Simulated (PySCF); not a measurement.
**Ionisation energy of Pu⁷⁴⁺ by level of theory**

Pu⁷⁴⁺ [Ar] 3d2 (3F) → Pu⁷⁵⁺ [Ar] 3d1 (2D), as a difference of total energies. Calculation: PySCF 2.14, in an even-tempered Gaussian basis (17 s from 25 bohr⁻², ratio 2.5; 13 p from 33 bohr⁻², ratio 2.5; 7 d from 33 bohr⁻², ratio 2.5; 4 f from 110 bohr⁻², ratio 2.7; 3 g from 170 bohr⁻², ratio 2.7); the spin-free X2C one-electron Hamiltonian (Gaussian nucleus). Correlated levels: outer shells: [Ne] frozen; virtual orbitals above 40 to 60 times the deepest correlated orbital energy dropped. The calculations carry no spin-orbit coupling.

| method | ionisation energy (eV) |
| --- | --- |
| UHF | 9391.8 |
| LDA | 9387.7 |
| PBE | 9390.0 |
| PBE0 | 9390.9 |
| r2SCAN | 9393.6 |
| BP86 | 9391.0 |
| r2SCANh | 9393.5 |
| MP2 (outer shells) | 9391.4 |
| SCS-MP2 (outer shells) | 9391.4 |

Spin-orbit coupling is strong in these open shells (close to jj coupling). The scalar numbers leave it out and a first-order estimate fails, so it can dominate the gap to the real levels.

Breit and QED terms and the two-electron picture change are absent.

For comparison: 9520 ± 90 eV (theoretical estimate listed by NIST; NIST Atomic Spectra Database, ionization energies).
